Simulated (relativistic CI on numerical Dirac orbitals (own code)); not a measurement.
Radial parameters of Lv38+

Calculated at this level of theory: Dirac-Coulomb-Breit CI, KLI orbitals optimised for each configuration, model QED (radiative potential, 1s self-energy scaled to tabulated hydrogen-like ionisation energies up to Z = 110 and extrapolated), unscaled Slater integrals (own radial code, finite nucleus).

Slater integrals F^k, G^k are unscaled and averaged over j, outside the closed core [Kr] 4d10 4f14; ζ comes from projecting the Hamiltonian with its Breit term on Σ l·s of the shell.

- 5s²5p⁶5d⁹5f: ζ(5d) = 148110, F^2(5d,5f) = 196910, F^4(5d,5f) = 135030, G^1(5d,5f) = 241870, G^3(5d,5f) = 156620, G^5(5d,5f) = 115080, ζ(5f) = 27763 cm⁻¹; <r>(5d) = 0.5043, <r^2>(5d) = 0.2865, <r>(5f) = 0.5293, <r^2>(5f) = 0.3179 (bohr units).
- 5s²5p⁶5d⁹6s: ζ(5d) = 148760, G^2(5d,6s) = 59209 cm⁻¹; <r>(5d) = 0.5035, <r^2>(5d) = 0.2856, <r>(6s) = 0.6998, <r^2>(6s) = 0.5442 (bohr units).
- 5s²5p⁶5d⁹5g: ζ(5d) = 148050, F^2(5d,5g) = 197830, F^4(5d,5g) = 132200, G^2(5d,5g) = 165290, G^4(5d,5g) = 121070, G^6(5d,5g) = 93322, ζ(5g) = 3468.6 cm⁻¹; <r>(5d) = 0.5043, <r^2>(5d) = 0.2865, <r>(5g) = 0.5436, <r^2>(5g) = 0.3311 (bohr units).

Averages of the first 9 configurations, taken without configuration mixing, which lowers the lowest level and can move excited configurations by several eV; other configurations of the list can lie among them:

```tsv
Configuration	Parity	States	Average energy above the lowest level (eV)
5s²5p⁶5d¹⁰	even	1	0.0
5s²5p⁶5d⁹5f	odd	140	248.6
5s²5p⁶5d⁹6s	even	20	286.2
5s²5p⁶5d⁹5g	even	180	490.6
5s²5p⁵5d¹⁰5f	even	84	572.2
5s²5p⁶5d⁹6p	odd	60	428.7
5s²5p⁵5d¹⁰5g	odd	108	814.5
5s5p⁶5d¹⁰5f	odd	28	901.3
5s²5p⁶5d⁹6d	even	100	570.7
```

The calculation behind this needed 1.5 s of wall time on one thread of Intel Xeon Platinum 8259CL (Skylake/Cascade Lake). The host was shared, so the time is rough.
